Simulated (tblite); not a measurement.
Torsional barriers computed with GFN2-xTB (tblite), climbing-image nudged elastic band, gas phase; electronic energies of the top image counted from the start geometry. The bands met a force threshold of 0.05 eV/Å; their tops weren't refined or checked by frequencies and can lie a kcal/mol or more above the method's true saddle points. Atom numbers follow the mapped SMILES.

Task: Rank the forward barriers of these bands, lowest first.
A. `[CH3:1][BH2-:2][O:3][C:4]([F:5])([F:6])[F:7]` (charge -1): F5–C4–O3–B2 from -62° to 61°
B. `[CH3:1][CH2:2][CH2:3][BH:4][NH2:5]`: C1–C2–C3–B4 from 180° to -69°
C. `[BH2:1][CH2:2][CH2:3][CH:4]=[CH2:5]`: B1–C2–C3–C4 from 180° to -64°

Result: A (1.1 kcal/mol), C (2.4 kcal/mol), B (3.3 kcal/mol).

```tsv
SMILES	ends of the turned bond	barrier (kcal/mol)	end above start (kcal/mol)	dihedral at top (°)	bond at start (Å)	bond at top (Å)	Eyring rate at 298 K (s⁻¹)
C[BH2-]OC(F)(F)F	CF3 carbon / boron-bound oxygen	1.1	0.0	5	1.236	1.235	1 × 10^12
BCCC=C	sp3 carbon bound to boron / allylic carbon	2.4	0.3	-122	1.536	1.546	1 × 10^11
CCCBN	chain CH2 carbon / sp3 carbon bound to boron	3.3	0.5	-124	1.529	1.541	2 × 10^10
```

Rates take the electronic barrier for the free energy of activation. GFN2-xTB barriers can miss by several kcal/mol, and conformer orders can be wrong, so the ranking may change at better levels.

Timing: 3 timed runs behind this (inputs of 12 to 15 atoms) took 1.5 to 5.5 s of wall time each, on one thread of Arm Neoverse V1 or Intel Xeon Platinum 8259CL (where recorded). Some hosts were shared, so the times are rough.
